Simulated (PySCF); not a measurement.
PySCF input:

```python
from pyscf import gto, scf, dft

mol = gto.M(
    atom='''
    C     0.55798013   -0.80249177    0.02841444
    C    -0.70200109   -0.40341838    0.06593373
    F    -1.74277738   -1.28535688    0.18411089
    F    -1.29708299    0.83279059    0.00825950
    Cl    1.66016877    0.66520926   -0.13514250
    ''',
    basis='def2-tzvpd',
    charge=-1,
    spin=0,
    verbose=4,
)

mf = dft.RKS(mol, xc='m062x').density_fit(auxbasis='def2-universal-jkfit')
mf.grids.level = 4
mf.conv_tol = 1e-9
mf.max_cycle = 100
mf.max_memory = 1500
mf.kernel()
if not mf.converged:
    mf = mf.newton()
    mf.kernel(mf.make_rdm1())
mf.analyze()
```

Q: Which total energy does the run end on?

A: -736.08278 Eh (M06-2X/def2-TZVPD).

It need not be the lowest isomer of its formula. Whether it binds its extra electron was not tested at this geometry.
